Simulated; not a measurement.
```yaml
crystal:
  periodic: [false, false, false]
  atoms:
    - {symbol: Cu, position_ang: [0.008930, 1.928459, 1.055788]}
    - {symbol: F, position_ang: [1.735618, 1.366242, 0.679386]}
    - {symbol: F, position_ang: [0.015598, 3.441249, 2.115062]}
    - {symbol: F, position_ang: [-1.722872, 1.380788, 0.681740]}
    - {symbol: N, position_ang: [-0.012828, -2.596670, -2.504761]}
    - {symbol: C, position_ang: [-0.009181, -1.915706, -1.551123]}
    - {symbol: C, position_ang: [-0.004726, -1.073178, -0.367141]}
    - {symbol: H, position_ang: [-0.006614, -1.700069, 0.545564]}
    - {symbol: H, position_ang: [-0.897488, -0.411830, -0.326605]}
    - {symbol: H, position_ang: [0.893571, -0.419286, -0.327909]}
basis:
  gaussian: {orbitals: def2-TZVPD, initial_orbitals: start.molden}
hamiltonian: {xc: {name: BLYP}, dispersion: d4}
scf: {omitted_lower_state_checks: [starts]}
output: {orbitals: {seedname: orbitals}}
```

The file start.molden holds the orbitals of an earlier run on this structure, at another level or in another basis.

```sh
$ dft run in.yaml --threads 4 --pin off --events-out ev --progress --plain --max-ram 4787MiB
```

Output, abridged:

```
Functional definition: BLYP
1740 factors; their error is unknown
mean field evaluation 1: about -56408.2488 eV, gradient 1.9e1 eV
mean field evaluation 2: about -56408.7613 eV, gradient 1.6e0 eV
mean field evaluation 4: about -56408.7305 eV, gradient 4.3e-1 eV
mean field evaluation 8: about -56408.7308 eV, gradient 2.9e-4 eV
mean field evaluation 16: about -56408.7308 eV, gradient 6.1e-3 eV
mean field evaluation 32: about -56408.7307 eV, gradient 1.2e-1 eV
Error: the lowest state found, at -56408.730751183 eV with a gradient of 6.11e-3 eV, was not shown to be a converged minimum: no further step was taken; its lowest curvature is 1.27e-1 eV
```

**Question.** Can the result of this run be used?

**Answer.** No. The run stopped with an error.

The BLYP-D4/def2-TZVPD single point behind this (10 atoms in its input) lasted 13 s of wall time on 4 threads of Arm Neoverse V2. The host was shared, and the program was a development build.
